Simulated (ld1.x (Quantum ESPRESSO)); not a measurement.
# Logarithmic derivatives: germanium, PAW

* Element: germanium
* Generator: ld1.x (Quantum ESPRESSO) 7.5
* Type: PAW
* Functional: PBE
* Relativity: scalar-relativistic
* Frozen core: [Ar] 3d10
* Valence charge: 4
* Reference configuration: 4s2 4p2
* Partial waves: 4s (bound): rcut 1.55, rcutus 1.80 bohr; 4s channel at -0.45 Ry: rcut 1.55, rcutus 1.80 bohr; 4p (bound): rcut 2.20, rcutus 2.55 bohr; 4p channel at 0.35 Ry: rcut 2.20, rcutus 2.55 bohr; 4d channel at 0.05 Ry: rcut 2.05, rcutus 2.25 bohr; 4d channel at 2.15 Ry: rcut 2.05, rcutus 2.25 bohr
* Local potential: all-electron potential smoothed inside 1.40 bohr (lloc = -2)
* Core correction: Bessel-smoothed model core inside 0.85 bohr
* Augmentation charge: PSQ, inside the norm-conserving radii

The phase is arctan(r·u′/u) with u = r·R(r), unwrapped; energies in Ry, scanned from -3 to 5 Ry. A pole is an energy at which the radial function vanishes at the test radius. The pseudo phase is shifted by a multiple of π to meet the all-electron one at the reference energy, and phase errors are pseudo minus all-electron; the curves can meet again beyond the range given. Levels narrower than the energy grid can be missing from the lists of poles.

| channel | radius (bohr) | reference energy (Ry) | poles, all-electron | poles, pseudo | unbroken range about the reference energy with phases within 0.05 rad | phase error 1 Ry above the reference energy (rad) |
| --- | --- | --- | --- | --- | --- | --- |
| s | 2.76 | -0.86 | -0.17 | -0.17 | the whole range | -0.000 |
| p | 2.76 | -0.29 | 0.88 | 0.88 | below 3.0 | -0.000 |
| d | 2.76 | 0.05 | -2.14, 2.74 | 2.77 | -2.1 to 1.8 | -0.023 |

Phases in the d channel:

| E (Ry) | all-electron | pseudo |
| --- | --- | --- |
| -3.00 | 1.362 | -1.773 |
| -2.52 | 1.337 | -1.790 |
| -2.04 | -1.772 | -1.812 |
| -1.56 | -1.833 | -1.841 |
| -1.08 | -1.879 | -1.882 |
| -0.60 | -1.947 | -1.948 |
| -0.12 | -2.071 | -2.072 |
| 0.36 | -2.373 | -2.374 |
| 0.84 | -3.301 | -3.322 |
| 1.32 | -4.210 | -4.227 |
| 1.80 | -4.507 | -4.532 |
| 2.28 | -4.636 | -4.636 |
| 2.76 | -4.715 | -4.711 |
| 3.24 | -4.777 | -4.765 |
| 3.72 | -4.839 | -4.813 |
| 4.20 | -4.916 | -4.862 |
| 4.68 | -5.044 | -4.920 |

Time and hardware: the calculation behind this needed 2.2 s on one thread (processor not recorded).
